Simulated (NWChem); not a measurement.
Molecule: CH7BO; SMILES of its parts BC.O

```xyz
10

B      0.7313     0.1552     0.0116
H      1.4083    -0.0249    -0.9707
H      1.3034    -0.0359     1.0635
C     -0.3237     1.3500    -0.0283
H     -1.0246     1.3630     0.8210
H     -0.9163     1.3811    -0.9521
H      0.2267     2.3006     0.0244
O     -0.2783    -1.3105    -0.0764
H     -0.8240    -1.3185     0.7295
H      0.3387    -2.0578     0.0078
```
Atoms are numbered in this order, from 1.

Program: NWChem. Pople sets run with spherical d functions. Coordinates come from a B3LYP/6-31G* (spherical d) optimisation. Vertical excitations in the gas phase.

Question: Predict the results for LDA (Slater exchange, VWN5)/6-31+G*, full TDDFT. Quantities: lowest excitation, singlet (eV); oscillator strength of that lowest state; lowest state with f > 0.02, singlet (eV); oscillator strength of that bright state; orbital gap (eV).

Answer: The lowest excitation, singlet (eV) is 4.94 and the oscillator strength of that lowest state is 0.003. The lowest state with f > 0.02, singlet (eV) comes out as 6.91, the oscillator strength of that bright state is 0.080 and the orbital gap (eV) is 4.90.
